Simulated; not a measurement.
Q: The table gives one normalised radial function P(r) = r R(r) (large component) of Es in [Rn] 5f11 7s2 (r in bohr). Calculated with a radial shooting solver on a logarithmic mesh with Libxc functionals: Dirac Kohn-Sham, HCTH/407, spin-unpolarised, spherical densities, finite nucleus; open shells are shared between the two j in proportion to 2j + 1; Fermi nuclear charge, rms radius 5.85 fm (estimated from 0.836 A^(1/3) + 0.57 fm).

r           P
0.002288   0.0000
0.003757   0.0000
0.006219   0.0001
0.01029    0.0003
0.0169     0.0016
0.02798    0.0082
0.04632    0.0378
0.07606    0.1380
0.1259     0.3638
0.2068     0.5351
0.3422     0.1418
0.5665    -0.7269
0.9303    -1.0014
1.54      -0.5999
2.549     -0.2118
4.186     -0.0491
6.929     -0.0061
11.38     -0.0002
18.84     0.0000

Which n and l does it have? It may be an empty orbital.

A: n = 5, l = 3: the number of nodes gives n - l - 1 = 1, the rise at small r points to l (for j = l - 1/2 the large component starts outside the nucleus as r^gamma with gamma = sqrt(l^2 - (Z/c)^2) = 2.91 and the r^(l+1) term takes over further out; the orbital of l - 1 with the same j starts with the same power, but with a larger coefficient, and does not steepen), and the extent must fit the shell. The curve is that of 5f5/2; the two j differ most near the nucleus, where j = l - 1/2 has the larger amplitude, and in heavy atoms j = l - 1/2 is also the more compact. 5f5/2: eigenvalue -6.087 eV, 1 radial node at r = 0.374 bohr, <r> = 1.13 bohr, 90 % of the charge inside 1.82 bohr.

The run behind this took 0.2 s (wall time) on one thread (processor not recorded).
